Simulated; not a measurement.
Reactions of C2H5BO, SMILES `BCC=O`.

Calculated with an electronic-structure code (gas phase, PBE0-D4/def2-TZVP geometries, no zero-point term in ΔE). CCSD(T)/CBS is the MP2 limit (def2-TZVPP, def2-QZVPP) plus CCSD(T) − MP2 in def2-TZVPP, frozen cores. This one scheme is used for every species. DFT in def2-TZVPP. Elements past krypton have def2 core potentials. For Se, Sn outer-core shells are correlated without core-valence functions, which leaves a few kJ/mol of doubt a bond. Scalar relativity is left out up to krypton. Each species was taken in one conformer, which may not be the lowest.

| reaction | PBE-D4 (kcal/mol) | PBE0-D4 (kcal/mol) | ωB97M-V (kcal/mol) | CCSD(T)/CBS(def2) (kcal/mol) |
| --- | --- | --- | --- | --- |
| `BCC=O` + HCl → `BCCl` + `C=O` | 16.7 | 16.8 | 16.0 | 16.0 |
| `BCC=O` + `O[SiH2][AlH2]` → `BCO[SiH2][AlH2]` + `C=O` | 23.7 | 24.3 | 23.5 | 24.1 |
| `BCC=O` + `[CH3][SnH2][CH2]Cl` → `B[CH2][SnH2][CH3]` + `O=CCCl` | -7.6 | -7.3 | -7.1 | -7.8 |
| `BCC=O` + `N[SiH]([SiH3])S` → `BN[SiH]([SiH3])S` + acetaldehyde | -32.8 | -32.7 | -33.3 | -33.1 |
| `BCC=O` + `F[SiH2][SeH]` → `B[Se][SiH2]F` + acetaldehyde | -18.9 | -18.6 | -17.6 | -19.3 |
| `BCC=O` + `FB(S)O[SiH3]` → `BOB(F)S` + `O=CC[SiH3]` | -5.0 | -4.2 | -4.0 | -3.5 |
| `BCC=O` + `OBCl` → `BBCl` + `O=CCO` | 56.7 | 57.4 | 59.4 | 59.0 |
| `BCC=O` + `N[SiH](S)Cl` → `N[Si](S)(Cl)C=O` + `BC` | 2.9 | 3.6 | 3.0 | 3.1 |

Largest T1 diagnostic: 0.015, for `C=O`.

Wall times of runs on species here (2 to 13 atoms): PBE-D4/def2-TZVPP single point (23 runs), 0.25 to 5.5 s each; B97M-V/def2-TZVPP single point (17 runs), 0.7 to 14 s each; MP2/def2-QZVPP single point (18 runs), 6 to 52 s each; PBE0-D4/def2-TZVP vibrational analysis (17 runs), 1.5 s to 3 min each. They ran on 2 to 4 threads of various Arm Neoverse and Intel Xeon processors (where recorded). Some hosts were shared, so the times are rough. The program was a development build.
